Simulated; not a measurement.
Born–Oppenheimer molecular dynamics of C$_{3}$H$_{8}$F$_{2}$OSi (15 atoms, charge 0, multiplicity 1). It starts from a relaxed structure.

All numbers below come from RKS B3LYP-D4/STO-3G.

- ensemble: NVE (velocity Verlet)
- time step: 1 fs
- steps asked: 187
- starting velocities drawn for: 300 K
- masses: H 3.016 u
- seed: 787099

First frame:

```xyz
15
Properties=species:S:1:pos:R:3
C -0.264 -1.635 -0.012
C -0.199 -0.084 -0.226
C 0.726 0.266 -1.442
F -1.536 0.382 -0.529
Si 0.215 0.919 1.385
O -1.293 1.666 1.612
F 1.392 2.021 1.099
H -0.598 -2.144 -0.930
H 0.733 -2.018 0.255
H -0.962 -1.889 0.801
H 0.766 1.354 -1.605
H 0.359 -0.214 -2.364
H 1.749 -0.092 -1.248
H 0.636 0.085 2.499
H -1.746 1.332 0.733
```

Q: What does the run give?

A: The run went to its last step.

```yaml
steps_done: 187
time_covered: 187 fs
mean_temperature_over_the_second_half: 142 K
spread_of_the_potential_energy_over_the_second_half: 3.1 meV per atom
mean_potential_energy_of_the_second_half_above_the_start: 17.9 meV per atom
```

The conserved energy stayed within 0.26 meV per atom of its start (net change 0.1 meV per atom), so the integration is sound. Over the second half the temperature averaged 0.47 of the 300 K drawn at the start: a run that starts near a minimum puts about half its kinetic energy into the potential. A run of 0.19 ps of so small a system gives no equilibrium averages. Limits of this set-up: minimal basis.

Q: What happens to the structure?

A: The same pairs are bonded in the first frame and the last. Pairs count as bonded within 1.25 times the sum of covalent radii (0.12 Å more for H–H). The details hang on the random start.

Q: How do temperature and energy run in time?

A: 
| time (fs) | T (K) | potential energy less start (eV) | conserved less start (meV/atom) |
| --- | --- | --- | --- |
| 0 | 300 | 0.000 | 0.00 |
| 6 | 179 | 0.206 | 0.16 |
| 12 | 151 | 0.253 | 0.20 |
| 18 | 122 | 0.302 | 0.19 |
| 24 | 97 | 0.343 | 0.14 |
| 30 | 143 | 0.265 | 0.08 |
| 36 | 143 | 0.267 | 0.13 |
| 42 | 128 | 0.291 | 0.19 |
| 48 | 135 | 0.280 | 0.19 |
| 54 | 155 | 0.246 | 0.11 |
| 60 | 118 | 0.307 | 0.13 |
| 66 | 202 | 0.166 | 0.08 |
| 72 | 162 | 0.236 | 0.22 |
| 78 | 178 | 0.207 | 0.19 |
| 84 | 198 | 0.172 | 0.08 |
| 90 | 128 | 0.291 | 0.11 |
| 96 | 115 | 0.312 | 0.14 |
| 102 | 91 | 0.355 | 0.21 |
| 108 | 119 | 0.307 | 0.17 |
| 114 | 145 | 0.263 | 0.14 |
| 120 | 196 | 0.176 | 0.06 |
| 126 | 168 | 0.224 | 0.13 |
| 132 | 164 | 0.232 | 0.19 |
| 138 | 134 | 0.282 | 0.23 |
| 144 | 187 | 0.192 | 0.09 |
| 150 | 191 | 0.184 | 0.05 |
| 156 | 125 | 0.297 | 0.18 |
| 162 | 132 | 0.285 | 0.18 |
| 168 | 97 | 0.344 | 0.18 |
| 174 | 140 | 0.271 | 0.09 |
| 180 | 124 | 0.297 | 0.13 |
| 186 | 143 | 0.266 | 0.12 |

The run took 13 min on 1 thread of Arm Neoverse V1, on a shared host, peak memory 0.13 GiB.
